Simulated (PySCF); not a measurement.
# Dipole moment and polarisability of `CP1(=N[SiH3])CC1`

Species: C3H10NPSi.
SMILES with atom numbers: `[CH3:1][P:2]1(=[N:3][SiH3:4])[CH2:5][CH2:6]1` (hydrogens: H7, H8, H9 on C1; H10, H11, H12 on Si4; H13, H14 on C5; H15, H16 on C6)

Geometry (GFN2-xTB, normal-mode sample at 300 K, Å), atoms numbered from 1 in this order:
```
atom  x, y, z in Å
C1    -1.0879    1.7653   -0.6675
P2    -0.1528    0.3674   -0.1959
N3     1.4380    0.5813   -0.1782
Si4    2.6079   -0.5328    0.3325
C5    -1.3029   -0.4693    0.9830
C6    -1.1814   -1.1152   -0.4652
H7    -0.8503    1.8802   -1.7369
H8    -0.5809    2.6922   -0.1882
H9    -2.1676    1.7120   -0.4772
H10    3.8741    0.0496   -0.3383
H11    2.9063   -0.6535    1.8574
H12    2.2690   -1.8949   -0.2243
H13   -2.2723   -0.2629    1.3147
H14   -0.7566   -1.0580    1.6987
H15   -1.9997   -0.9689   -1.1579
H16   -0.7304   -2.0904   -0.4961
```

Level: wB97X-D/def2-SVPD (PySCF), static field, nuclei fixed, core orbitals frozen in the response. The polarisability tensor in these axes (au):

```
x   114.13   1.14   1.66
y     1.14  91.31  -4.69
z     1.66  -4.69  82.35
```

Give the principal values, the mean and the anisotropy Δα = √{½[(α1 − α2)² + (α2 − α3)² + (α1 − α3)²]}.

Principal values 80.23, 93.31 and 114.26 au; mean 95.93 au = 14.22 Å³ = 15.82 × 10⁻⁴⁰ C²·m²/J; Δα = 29.73 au (31 % of the mean).

What is the dipole moment, and where does it point?

(-4.57, 0.06, -0.35) D, 4.59 D in size, pointing from the negative to the positive side. Measured along this direction, the outermost atoms are H10 at the negative end and H9 and H13 at the positive end.

What are the principal values of the traceless quadrupole moment, Θ = ½Σq(3rr − r²1), about the centre of nuclear charge?

-4.17, -0.47, 4.64 D·Å. The values depend on the origin, since the dipole doesn't vanish. The electronic extent ⟨r²⟩ about the same centre is 1040 bohr², a root-mean-square distance of 2.13 Å for the 64 electrons.

Estimate the molar refractivity from the static electronic polarisability.

Lorentz–Lorenz: R = (4π/3)N_A α = 2.5225 cm³/(mol·Å³) × 14.22 Å³ = 35.9 cm³/mol, in the limit of long wavelengths.

Refractivity n − 1 of an ideal gas of it at 298.15 K and 1 atm, from the electronic α?

N = p/kT = 2.4615 × 10¹⁹ cm⁻³, so n − 1 = 2π × N × 14.22 × 10⁻²⁴ cm³ = 2199 × 10⁻⁶ at long wavelengths, for an ideal gas.

Find the Langevin capture rate constant for NO+ (29.998 u) meeting this molecule (119.032 u), k = 2.342 × 10⁻⁹ cm³/s × √(α in Å³ / reduced mass in u).

The reduced mass is 23.96 u, so k = 1.80 × 10⁻⁹ cm³/s. The formula leaves out the permanent dipole, which adds to the capture rate.

The geometry is no minimum: it is one classical normal-mode sample at 300 K about the GFN2-xTB minimum, 0.62 eV above it at that level.

The TDDFT wB97X-D/def2-SVPD run behind this (16 atoms in its input) took 25 s of wall time on one thread of Arm Neoverse V2, with a peak memory of 0.9 GiB. The host was shared with other jobs.
